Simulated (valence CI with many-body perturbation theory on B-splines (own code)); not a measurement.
## E1 transitions of Es84+

Computed by relativistic CI+MBPT: five valence electrons over a frozen Dirac-Fock core [Ne], a basis of 9 s, 9 p, 8 d, 6 f, 3 g, 1 h functions for each j, with the one-electron correlation potential Σ1, the two-electron term Σ2, the three-electron term Σ3, Breit, model QED; selected CI, second order for the rest (own B-spline code, finite nucleus).

The last digits are not significant, and no measured levels were compared; by estimate large intervals hold to a few tenths of a per cent, small ones and those within an open d or f shell to about a per cent. Among the levels kept, up to 620 cm⁻¹ of a level comes from second order outside the variational space, and about a tenth of that is noise between levels of different J, which matters for small intervals.

Lines 101 to 150 of 226 in falling wavelength, among levels below 2602.1 eV, chosen from the strongest by gf and those to the six lowest levels. Wavelengths and rates use the calculated energies. Electric multipoles are in the length gauge, E1 and E2 with the static RPA response of the core. Weak lines are less certain than strong ones. Lines between different terms over intervals too small for the method are left out, as are lines whose strength nearly cancels. The highest levels of a list are the least certain.

Levels are named by their leading jj configuration (3d3/2^4 stands for four electrons in 3d with j = 3/2), which in mixed levels can hold well under half, so a name can repeat and another be missing. Letters in brackets count levels of one name in rising energy.

```tsv
λ vac (nm)	Upper	Lower	A (s⁻¹)	log gf	Branch %
2.243	(3s 3p1/2^2 3p3/2 3d5/2) J=3/2 [a]	(3s^2 3p1/2 3p3/2 3d3/2) J=1/2 [b]	3.72e+10	-1.95	1.1
2.184	(3s 3p1/2^2 3p3/2 3d5/2) J=7/2 [a]	(3s^2 3p1/2 3p3/2 3d3/2) J=5/2 [b]	4.33e+10	-1.61	2.1
2.119	(3s 3p1/2^2 3p3/2 3d5/2) J=1/2	(3s^2 3p1/2 3p3/2 3d3/2) J=1/2 [b]	1.26e+11	-1.77	7.3
2.114	(3s^2 3p1/2 3d3/2 3d5/2) J=5/2 [b]	(3s^2 3p1/2 3p3/2 3d3/2) J=3/2 [c]	4.26e+10	-1.77	0.8
2.113	(3s 3p1/2^2 3p3/2 3d5/2) J=7/2 [b]	(3s^2 3p1/2 3p3/2 3d3/2) J=5/2 [b]	7.09e+10	-1.42	0.6
2.018	(3s^2 3p1/2 3d3/2 3d5/2) J=5/2 [b]	(3s^2 3p1/2 3p3/2 3d3/2) J=5/2 [b]	2.69e+10	-2.01	0.5
1.992	(3s^2 3p1/2 3p3/2 3d5/2) J=3/2 [a]	(3s^2 3p1/2 3p3/2^2) J=1/2	8.87e+09	-2.68	0.8
1.983	(3s^2 3p1/2 3p3/2 3d5/2) J=7/2 [a]	(3s^2 3p1/2 3p3/2^2) J=5/2	4.54e+09	-2.67	20.9
1.972	(3s 3p1/2^2 3p3/2 3d5/2) J=3/2 [a]	(3s^2 3p1/2 3p3/2 3d3/2) J=3/2 [b]	6.76e+10	-1.80	1.9
1.936	(3s 3p1/2^2 3p3/2 3d5/2) J=3/2 [a]	(3s 3p1/2^2 3p3/2^2) J=1/2	8.02e+10	-1.74	2.3
1.921	(3s^2 3p1/2 3p3/2 3d5/2) J=3/2 [a]	(3s^2 3p1/2 3p3/2^2) J=5/2	1.04e+11	-1.64	8.9
1.906	(3s^2 3p1/2 3p3/2 3d5/2) J=5/2 [a]	(3s^2 3p1/2 3p3/2^2) J=5/2	6.07e+11	-0.70	62.0
1.903	(3s 3p1/2^2 3p3/2 3d5/2) J=3/2 [a]	(3s^2 3p1/2 3p3/2 3d3/2) J=3/2 [a]	3.87e+11	-1.08	11.1
1.898	(3s^2 3p1/2 3d3/2 3d5/2) J=7/2 [a]	(3s^2 3p1/2 3p3/2 3d3/2) J=7/2	2.99e+11	-0.89	11.3
1.890	(3s^2 3p1/2 3d3/2 3d5/2) J=5/2 [c]	(3s^2 3p1/2 3p3/2 3d3/2) J=3/2 [c]	1.31e+12	-0.38	1.6
1.876	(3s^2 3p1/2 3p3/2 3d5/2) J=3/2 [a]	(3s^2 3p1/2 3p3/2^2) J=3/2	8.83e+11	-0.73	75.8
1.871	(3s^2 3p1/2 3d3/2 3d5/2) J=5/2 [b]	(3s^2 3p1/2 3p3/2 3d3/2) J=7/2	4.57e+10	-1.84	0.9
1.865	(3s 3p1/2^2 3p3/2 3d5/2) J=3/2 [b]	(3s^2 3p1/2 3p3/2 3d3/2) J=3/2 [b]	4.95e+10	-1.99	0.6
1.862	(3s^2 3p1/2 3p3/2 3d5/2) J=5/2 [a]	(3s^2 3p1/2 3p3/2^2) J=3/2	3.28e+11	-0.99	33.5
1.861	(3s 3p1/2^2 3p3/2 3d5/2) J=5/2	(3s 3p1/2^2 3p3/2^2) J=5/2	9.42e+11	-0.53	23.1
1.860	(3s^2 3p1/2 3d3/2 3d5/2) J=5/2 [a]	(3s^2 3p1/2 3p3/2 3d3/2) J=5/2 [a]	2.71e+11	-1.07	9.1
1.859	(3s^2 3p1/2^2 3d5/2) J=5/2	(3s^2 3p1/2^2 3p3/2) J=3/2	1.36e+12	-0.37	100.0
1.857	(3s 3p1/2^2 3p3/2 3d5/2) J=3/2 [b]	(3s^2 3p1/2 3p3/2 3d3/2) J=1/2 [a]	2.55e+11	-1.28	3.0
1.855	(3s^2 3p1/2 3p3/2 3d5/2) J=3/2 [b]	(3s^2 3p1/2 3p3/2^2) J=1/2	1.35e+12	-0.56	79.9
1.853	(3s^2 3p1/2 3d3/2 3d5/2) J=5/2 [b]	(3s^2 3p1/2 3p3/2 3d3/2) J=3/2 [b]	1.11e+12	-0.47	21.9
1.853	(3s^2 3p1/2 3d3/2 3d5/2) J=3/2 [b]	(3s^2 3p1/2 3p3/2 3d3/2) J=3/2 [c]	3.36e+11	-1.16	0.4
1.852	(3s^2 3p1/2 3d3/2 3d5/2) J=7/2 [a]	(3s^2 3p1/2 3p3/2 3d3/2) J=5/2 [a]	1.13e+12	-0.33	42.6
1.847	(3s^2 3p1/2 3d3/2 3d5/2) J=9/2	(3s^2 3p1/2 3p3/2 3d3/2) J=7/2	1.42e+12	-0.14	97.5
1.844	(3s^2 3p1/2 3p3/2 3d5/2) J=1/2	(3s^2 3p1/2 3p3/2^2) J=1/2	1.73e+12	-0.75	78.8
1.843	(3s 3p1/2^2 3p3/2 3d5/2) J=1/2	(3s 3p1/2^2 3p3/2^2) J=1/2	1.30e+12	-0.88	75.1
1.843	(3s^2 3p1/2 3p3/2 3d5/2) J=5/2 [b]	(3s^2 3p1/2 3p3/2^2) J=5/2	5.02e+11	-0.81	17.4
1.840	(3s^2 3p1/2 3d3/2 3d5/2) J=3/2 [a]	(3s^2 3p1/2 3p3/2 3d3/2) J=3/2 [b]	7.69e+11	-0.81	31.0
1.836	(3s^2 3p1/2 3d3/2 3d5/2) J=3/2 [b]	(3s^2 3p1/2 3p3/2 3d3/2) J=1/2 [b]	1.05e+12	-0.67	1.3
1.835	(3s 3p1/2^2 3p3/2 3d5/2) J=7/2 [a]	(3s 3p1/2^2 3p3/2^2) J=5/2	1.45e+12	-0.23	68.9
1.833	(3s^2 3p1/2 3d3/2 3d5/2) J=3/2 [a]	(3s^2 3p1/2 3p3/2 3d3/2) J=1/2 [a]	4.83e+11	-1.01	19.4
1.833	(3s 3p1/2^2 3p3/2 3d5/2) J=3/2 [b]	(3s 3p1/2^2 3p3/2^2) J=1/2	9.11e+11	-0.74	10.7
1.827	(3s^2 3p1/2 3p3/2 3d5/2) J=7/2 [b]	(3s^2 3p1/2 3p3/2^2) J=5/2	2.36e+12	-0.03	99.8
1.826	(3s^2 3p1/2 3d3/2 3d5/2) J=5/2 [b]	(3s^2 3p1/2 3p3/2 3d3/2) J=5/2 [a]	4.09e+11	-0.91	8.1
1.826	(3s^2 3p1/2 3d3/2 3d5/2) J=5/2 [a]	(3s^2 3p1/2 3p3/2 3d3/2) J=3/2 [a]	1.60e+12	-0.32	53.5
1.826	(3s^2 3p1/2 3d3/2 3d5/2) J=1/2	(3s^2 3p1/2 3p3/2 3d3/2) J=3/2 [b]	3.15e+11	-1.50	17.2
1.819	(3s^2 3p1/2 3d3/2 3d5/2) J=1/2	(3s^2 3p1/2 3p3/2 3d3/2) J=1/2 [a]	1.29e+12	-0.89	70.6
1.817	(3s 3p1/2^2 3p3/2 3d5/2) J=3/2 [a]	(3s 3p1/2^2 3p3/2^2) J=5/2	2.10e+11	-1.38	6.1
1.814	(3s 3p1/2^2 3p3/2 3d5/2) J=1/2	(3s^2 3p1/2 3p3/2 3d3/2) J=3/2 [a]	1.13e+11	-1.95	6.6
1.813	(3s^2 3p1/2 3d3/2 3d5/2) J=3/2 [a]	(3s^2 3p1/2 3p3/2 3d3/2) J=5/2 [a]	1.92e+11	-1.42	7.7
1.813	(3s^2 3p1/2 3d3/2 3d5/2) J=5/2 [c]	(3s^2 3p1/2 3p3/2 3d3/2) J=5/2 [b]	1.62e+11	-1.32	0.2
1.809	(3s^2 3p1/2 3d3/2 3d5/2) J=3/2 [a]	(3s 3p1/2^2 3p3/2^2) J=1/2	8.34e+10	-1.79	3.4
1.808	(3s^2 3p1/2 3d3/2 3d5/2) J=7/2 [b]	(3s^2 3p1/2 3p3/2 3d3/2) J=5/2 [b]	1.49e+12	-0.23	2.2
1.803	(3s 3p1/2^2 3p3/2 3d5/2) J=3/2 [b]	(3s^2 3p1/2 3p3/2 3d3/2) J=3/2 [a]	1.29e+11	-1.60	1.5
1.802	(3s^2 3p1/2 3p3/2 3d5/2) J=5/2 [b]	(3s^2 3p1/2 3p3/2^2) J=3/2	2.36e+12	-0.16	82.0
1.793	(3s^2 3p1/2 3d3/2 3d5/2) J=5/2 [b]	(3s^2 3p1/2 3p3/2 3d3/2) J=3/2 [a]	1.29e+11	-1.43	2.6
```

Question: How does gf follow from A for the line at 1.876 nm?

Answer: gf = 1.4992 × (2J+1)_upper × A / σ², with σ = 5329382 cm⁻¹ and 2J+1 = 4: gf = 0.187.

The calculation behind this took 2.6 min of wall time on one thread of Arm Neoverse V2. The host was shared, so the time is rough.
